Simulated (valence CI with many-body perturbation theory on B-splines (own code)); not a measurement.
# Lr80+: magnetic and hyperfine properties of the levels

Computed by valence CI with perturbative core correlation (CI+MBPT): five valence electrons over a frozen Dirac-Fock core [Ar], a basis of 7 s, 7 p, 8 d, 6 f, 4 g, 1 h functions for each j, with the one-electron correlation potential Σ1, the two-electron term Σ2, the three-electron term Σ3, Breit, model QED; selected CI, second order for the rest, scaled by the run's own slope (own B-spline code, finite nucleus).

The last digits are not significant, and no measured levels were compared; by estimate large intervals hold to a few tenths of a per cent, small ones and those within an open d or f shell to about a per cent. Excitations out of the core, of the other parity, are not computed and may begin above about 394 eV (a cautious bound); beyond it only levels of the ground parity were kept, without lifetimes. Only levels of the ground parity were solved; by the run's estimate the other parity begins above the list, which can be wrong where configurations are misplaced.

A/g_I is the dipole constant over the nuclear g factor μ/I (μ in nuclear magnetons, uniformly magnetised nucleus), B/Q the quadrupole constant per barn. Both hold the static response of the core; the bare values leave it out. Large factors of s and p1/2 electrons are usually good to 5 to 10 %; those of open d and f shells near neutrality can be off by tens of per cent, and small factors of p3/2, d and f electrons come from cancelling terms and can be off by a factor of two or in sign, in half-filled shells by more. B is blank for J = 1/2, where it vanishes, and for nearly pure S terms. Energies count from the lowest level.

Levels are named by their leading jj configuration (3d3/2^4 stands for four electrons in 3d with j = 3/2), which in mixed levels can hold well under half, so a name can repeat and another be missing. Letters in brackets count levels of one name in rising energy.

```csv
Level,E (eV),g,A/g_I (MHz),A/g_I bare,B/Q (MHz/b),B/Q bare
(3d3/2^4 3d5/2) J=5/2,0.00,1.198,123000,126000,260000,258000
(3d3/2^3 3d5/2^2) J=5/2 [a],318.54,1.291,67400,71400,77600,76800
(3d3/2^3 3d5/2^2) J=11/2,332.76,1.071,187000,189000,-45900,-47600
(3d3/2^3 3d5/2^2) J=7/2 [a],333.60,1.149,140000,142000,270000,270000
(3d3/2^3 3d5/2^2) J=3/2 [a],338.62,1.081,191000,193000,226000,225000
(3d3/2^3 3d5/2^2) J=9/2,343.92,1.110,164000,167000,286000,286000
(3d3/2^3 3d5/2^2) J=5/2 [b],351.64,1.105,168000,171000,-32700,-32500
(3d3/2^3 3d5/2^2) J=7/2 [b],357.48,1.042,204000,206000,-309000,-309000
(3d3/2^3 3d5/2^2) J=1/2,361.96,1.658,-111000,-103000,,
(3d3/2^3 3d5/2^2) J=3/2 [b],390.07,0.803,330000,330000,-324000,-324000
(3d3/2^2 3d5/2^3) J=5/2 [a],651.01,1.329,37400,41500,6080,6100
(3d3/2^2 3d5/2^3) J=11/2,661.64,1.079,180000,182000,1600,1630
(3d3/2^2 3d5/2^3) J=7/2 [a],663.94,1.195,115000,118000,-3620,-3630
(3d3/2^2 3d5/2^3) J=9/2 [a],665.74,1.127,153000,156000,-10100,-10100
(3d3/2^2 3d5/2^3) J=13/2,666.89,1.052,196000,198000,25.0,43.7
(3d3/2^2 3d5/2^3) J=1/2 [a],677.59,0.378,576000,572000,,
(3d3/2^2 3d5/2^3) J=5/2 [b],678.75,1.010,219000,220000,-7910,-7850
(3d3/2^2 3d5/2^3) J=3/2 [a],678.83,1.139,148000,150000,472,392
(3d3/2^2 3d5/2^3) J=9/2 [b],685.58,1.079,180000,182000,2500,2510
(3d3/2^2 3d5/2^3) J=7/2 [b],688.88,0.964,245000,246000,-2310,-2320
(3d3/2^2 3d5/2^3) J=3/2 [b],693.07,0.852,307000,308000,10700,10800
(3d3/2^2 3d5/2^3) J=5/2 [c],695.11,1.037,204000,205000,6200,6120
(3d3/2^2 3d5/2^3) J=7/2 [c],703.38,1.010,219000,221000,2100,2090
(3d3/2^2 3d5/2^3) J=1/2 [b],705.09,1.716,-174000,-167000,,
(3d3/2^2 3d5/2^3) J=9/2 [c],717.05,1.093,172000,174000,28300,28400
(3d3/2^2 3d5/2^3) J=3/2 [c],742.52,1.161,135000,138000,-24200,-24300
(3d3/2^2 3d5/2^3) J=5/2 [d],750.14,1.160,135000,138000,21600,21600
```

The calculation behind this needed 38 s of wall time on one thread of Intel Xeon at 2.3 GHz. The host was shared with other jobs, which can slow a run.
